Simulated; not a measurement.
The same molecule with X = B, Al, Ga, In. PBE0-D4/def2-TZVP geometries, multiplicity 1. Each molecule was computed in one conformer, which needn't be the lowest.

Elements past krypton have def2 core potentials. Scalar relativity is left out up to krypton.

| X | molecule | mean X–C bond length / Å | mean X–F bond length / Å | HOMO–LUMO gap (PBE/def2-TZVPP) / eV | size of the dipole moment (PBE/def2-TZVPP) / D | LUMO energy (PBE/def2-TZVPP) / eV |
| --- | --- | --- | --- | --- | --- | --- |
| Al | `C=[CH][Al]([F])[F]` | 1.916 | 1.642 | 5.17 | 2.33 | -2.29 |
| Ga | `C=[CH][Ga]([F])[F]` | 1.920 | 1.745 | 5.17 | 3.57 | -2.63 |
| In | `C=[CH][In]([F])[F]` | 2.099 | 1.941 | 4.97 | 4.56 | -2.69 |

Question: Give the row for X = B, `C=CB(F)F`. (An estimate is asked.)

Answer: The calculation gave: 
| X | molecule | mean X–C bond length / Å | mean X–F bond length / Å | HOMO–LUMO gap (PBE/def2-TZVPP) / eV | size of the dipole moment (PBE/def2-TZVPP) / D | LUMO energy (PBE/def2-TZVPP) / eV |
| --- | --- | --- | --- | --- | --- | --- |
| B | `C=CB(F)F` | 1.543 | 1.323 | 5.00 | 1.91 | -2.50 |

From B to In the mean X–C bond length rises at each step, by 0.556 Å in all; the mean X–F bond length rises at each step, by 0.618 Å in all; the HOMO–LUMO gap (PBE/def2-TZVPP) isn't monotonic: highest at Al, lowest at In; the LUMO energy (PBE/def2-TZVPP) isn't monotonic: highest at Al, lowest at In. Bonds lengthen as the atom grows down the group. Dipoles are sizes alone, and their direction can turn along the series.

Positive LUMOs are unbound, so they and the gaps depend on the basis.

Wall-clock times of runs on species here (8 atoms): PBE0-D4/def2-TZVPP single point (4 runs), 1.3 to 3 s each; PBE0-D4/def2-TZVP relaxation (4 runs), 14 to 25 s each; PBE0-D4/def2-TZVP vibrational analysis (4 runs), 58 s to 2.3 min each. They ran on 2 to 4 threads of Intel Xeon 6975P-C (where recorded). Some hosts were shared, and the program was a development build.
